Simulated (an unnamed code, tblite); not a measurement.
Spin states of ScC4, each relaxed with PBE0-D4/def2-SVP in the unnamed code. Electronic energies in the gas phase.

The xTB rows come from tblite. The structure comes from a short search, and lower isomers may exist.

Doublet geometry:

```xyz
5

Sc   -0.620   -0.413    1.184
C    -1.208   -0.804   -0.866
C    -0.160   -0.106   -0.994
C     0.815    0.543   -0.257
C     1.173    0.781    0.933
```

Quartet geometry:

```xyz
5

Sc   -0.0313    1.3171   -0.5221
C    -1.4989   -0.3636   -0.8447
C    -0.5027   -0.8310   -0.1255
C     0.6061   -0.5363    0.5513
C     1.4268    0.4138    0.9410
```

Run but left out: HF/STO-3G, HF/def2-TZVP, HF/def2-TZVPP, MP2/def2-TZVP, MP2/def2-TZVPP, CCSD/def2-TZVPP, CCSD(T)/def2-TZVPP (doublet: ⟨S²⟩ 1.55 to 1.98, where a pure state has 0.75).

Only these spin states were relaxed.

```
               level  quartet − doublet (kJ/mol)  lowest of these
            GFN1-xTB                       199.5          doublet
   BLYP-D4/def2-TZVP                       215.3          doublet
 r2SCAN-D4/def2-TZVP                       199.3          doublet
r2SCAN0-D4/def2-TZVP                       198.2          doublet
```

(1) Estimate the rows for GFN2-xTB, PBE-D4/def2-TZVP, PBE0-D4/def2-TZVP.

(2) How do the metal–ligand distances follow the spin state?

Results:

(1) 
```tsv
level	quartet − doublet (kJ/mol)	lowest of these
GFN2-xTB	225.7	doublet
PBE-D4/def2-TZVP	213.1	doublet
PBE0-D4/def2-TZVP	210.9	doublet
```

The xTB methods have no spin-polarisation term.

(2) 
```json
{"state": "doublet", "donor atoms": "4", "mean metal–ligand distance (Å)": "2.208", "range (Å)": "2.17–2.25", "Mulliken spin on the metal (PBE0)": "1.05"}
{"state": "quartet", "donor atoms": "4", "mean metal–ligand distance (Å)": "2.245", "range (Å)": "2.23–2.25", "Mulliken spin on the metal (PBE0)": "1.47"}
```

⟨S²⟩ at PBE0-D4/def2-TZVP: doublet 0.75 (pure 0.75), quartet 3.78 (pure 3.75).

Cost: timed runs behind this (inputs of 5 atoms), on Intel Xeon 6975P-C. Among them: BLYP-D4/def2-TZVP single point in the unnamed code (2 runs), 1.9 to 2.9 s each on 4 threads; r2SCAN-D4/def2-TZVP single point in the unnamed code (2 runs), 3.7 to 8 s each on 4 threads; PBE0-D4/def2-SVP relaxation in the unnamed code (2 runs), 6 to 22 s each on 4 threads. The hosts were shared, so the times are rough. The unnamed code was a development build.
